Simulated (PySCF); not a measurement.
## What settings do to a single point of [OsO3(CH3)]+

The sound run of [OsO3(CH3)]+ (singlet) uses PySCF 2.14.0, RKS r2SCAN, Os def2-SVP with ECP60, O def2-SVP, C def2-SVP, H def2-SVP; non-relativistic Hamiltonian with scalar-relativistic core potentials where named; density fitting; no spin-orbit coupling, grid (50, 194), threshold 1e-8 Eh and 55 cycles, at the relaxed geometry:

```xyz
8

Os    0.0000    0.0044   -0.2697
O     1.4042    0.2181   -1.1774
O     0.0000    0.9027    1.1568
O    -1.4042    0.2181   -1.1774
C     0.0000   -1.9423    0.2987
H     0.0000   -2.5510   -0.6250
H     0.9157   -2.1076    0.8970
H    -0.9157   -2.1076    0.8970
```

There Os1 has a Mulliken charge of 1.30 e and the dipole about the centre of mass is 4.27 D. Each run below changes one thing and starts from free metal ions and neutral atoms unless it says otherwise; with 55 cycles, smearing, a level shift and second-order steps follow where DIIS fails, and their cycles count. Energy shifts count from the sound run.

```tsv
change	outcome	cycles	energy shift (eV)	largest force component (eV/Å)	charge on Os1 (e)	dipole about the centre of mass (D)
all coordinates × 0.94	converged	10	1.61	7.18	1.36	3.85
grid (40, 110)	converged	10	-0.0381	0.21	1.30	4.26
start from a density of up to 30 smeared cycles (not counted)	converged	9	0.0000	0.01	1.30	4.27
threshold 1e-06	converged	9	0.0000	0.01	1.30	4.27
O2 put 1.1 Å from Os1, limit 69 cycles	converged	11	33.57	161.92	1.40	4.87
```

(1) How does the run with this change end: cycle limit 5?

Unsound on purpose, so not properties of the compound: O2 put 1.1 Å from Os1, limit 69 cycles.

Forces carry noise of the integration grid, about 0.01 to 0.03 eV/Å.

No frequency check is given that shows the relaxed geometry to be a minimum.

Answers

(1) outcome not converged, cycles 5.

Timing: 8 timed runs behind this (inputs of 8 atoms; 1 unconverged or failed) lasted 1.7 s to 7.6 min of wall time each (median 7.8 s), on 2 threads of Arm Neoverse V2. The hosts were shared with other jobs.
